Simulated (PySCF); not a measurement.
Choosing a molecule for a target property.

Each SMILES stands for a single optimised conformer of the isolated species, non-relativistic unless stated; the electronic structure was computed with PySCF and density fitting.

The conformers computed, where there is a choice (atom-mapped SMILES and torsion angles):
- `[CH:1]#[C:2][CH2:3][P:4]([CH3:5])[CH2:6][CH2:7][CH3:8]`: C2–C3–P4–C5 69°, C3–P4–C6–C7 -176°, P4–C6–C7–C8 -176°
- `[CH3:1][CH2:2][CH2:3][P:4]1[CH:5]=[C:6]1[CH2:7][CH3:8]`: C1–C2–C3–P4 -63°, C2–C3–P4–C5 113°, C5–C6–C7–C8 -10°
- `[CH3:1][C:2]1=[CH:3][PH2+:4][C:5]([CH3:6])=[C:7]1[C:8]([F:9])([F:10])[F:11]`: C5–C7–C8–F9 0°
- `[CH:1]#[C:2][SiH2:3][CH2:4][NH:5][SiH2:6][C:7]([F:8])([F:9])[F:10]`: C2–Si3–C4–N5 55°, Si3–C4–N5–Si6 144°, C4–N5–Si6–C7 -176°, N5–Si6–C7–F8 76°

**Question.** Wanted: smallest rotational constant between 0.7 GHz and 1 GHz (GFN2-xTB) and HOMO energy above -7.6 eV (PBE0/pcSseg-1), at GFN2-xTB geometries. Which candidate meets both?
A. `C1(CC)P(C=1)CCC`
B. `n1c(C#C)nco1`
C. `C#C[SiH2]CN[SiH2]C(F)(F)F`
D. `C(#C)CP(C)CCC`
E. `CC1=C[PH2+]C(C)=C1C(F)(F)F`

**Answer.** A. Computed values:
```csv
species,smallest rotational constant,HOMO energy
C#C[SiH2]CN[SiH2]C(F)(F)F,0.384 GHz,-7.07 eV
CC1=C[PH2+]C(C)=C1C(F)(F)F,0.583 GHz,-12.05 eV
C(#C)CP(C)CCC,0.667 GHz,-6.70 eV
C1(CC)P(C=1)CCC,0.734 GHz,-6.28 eV
n1c(C#C)nco1,1.718 GHz,-8.17 eV
```

Time and hardware: 5 timed runs behind this (PBE0/pcSseg-1 NMR shielding; inputs of 9 to 21 atoms) took 6.9 s to 2.6 min of wall time each (median 47 s), on one thread of various Arm Neoverse and Intel Xeon processors (where recorded). Some hosts were shared, so the times are rough.
